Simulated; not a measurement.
Results of a calculation; reference values are marked as such.
Species: Cf3+. Configuration: [Xe] 4f14 5d10 5f9 6s1 6p6 6f1 (not the ground configuration). Code: a radial shooting solver on a logarithmic mesh with Libxc functionals. Model: scalar-relativistic Kohn-Sham, AM05, spin-unpolarised, spherical densities, finite nucleus; Fermi nuclear charge, rms radius 5.84 fm (estimated from 0.836 A^(1/3) + 0.57 fm).

Local quantities along the radius. ELF = 1/(1 + alpha^2) is the electron localisation function; alpha = (tau - tau_W)/tau_unif compares the Pauli kinetic energy density with that of the uniform gas. tau is taken from the large components.

r (bohr),ELF,alpha
0.000511,1.000,0.01500
0.0007093,1.000,0.01701
0.0009768,1.000,0.01985
0.001356,0.999,0.02423
0.001882,0.999,0.03124
0.002592,0.998,0.04287
0.003599,0.996,0.06504
0.004956,0.988,0.1096
0.00688,0.956,0.2154
0.00955,0.811,0.4824
0.01315,0.484,1.032
0.01826,0.338,1.399
0.02534,0.544,0.9163
0.0349,0.741,0.5915
0.04845,0.625,0.7746
0.06726,0.351,1.359
0.09262,0.576,0.8587
0.1286,0.668,0.7044
0.1771,0.323,1.449
0.2458,0.620,0.7833
0.3412,0.640,0.7497
0.4699,0.295,1.548
0.6523,0.635,0.7576
0.9056,0.480,1.040
1.247,0.421,1.173
1.731,0.492,1.016
2.403,0.124,2.660
3.309,0.005,14.43
4.594,0.010,10.18
6.327,0.004,15.02
8.783,0.000,56.65
12.19,0.000,718.9

On this mesh the ELF has minima near r = 0.018, 0.067, 0.18, 0.47, 1.1 bohr, which separate the shells, and maxima near 0.035 (0.74), 0.11 (0.69), 0.29 (0.71), 0.65 (0.64), 1.7 (0.49).

Self-consistent cycle (total energy in hartree, residual of the potential): 1: -32865.72840, 3e+01; 2: -32890.44149, 1e+01; 3: -32894.03053, 1e+00; 4: -32893.28772, 8e-01; 5: -32893.40445, 3e-01; 6: -32893.42246, 6e-02; 7: -32893.42403, 3e-03; 8: -32893.42405, 3e-03; 9: -32893.42409, 5e-04; 10: -32893.42409, 2e-04; 11: -32893.42409, 3e-05; 12: -32893.42409, 2e-05; 13: -32893.42409, 6e-08; 14: -32893.42409, 3e-08; 15: -32893.42409, 2e-08.

The calculation behind this took 0.21 s of wall time on one thread of Arm Neoverse V2. The host was shared with other jobs.
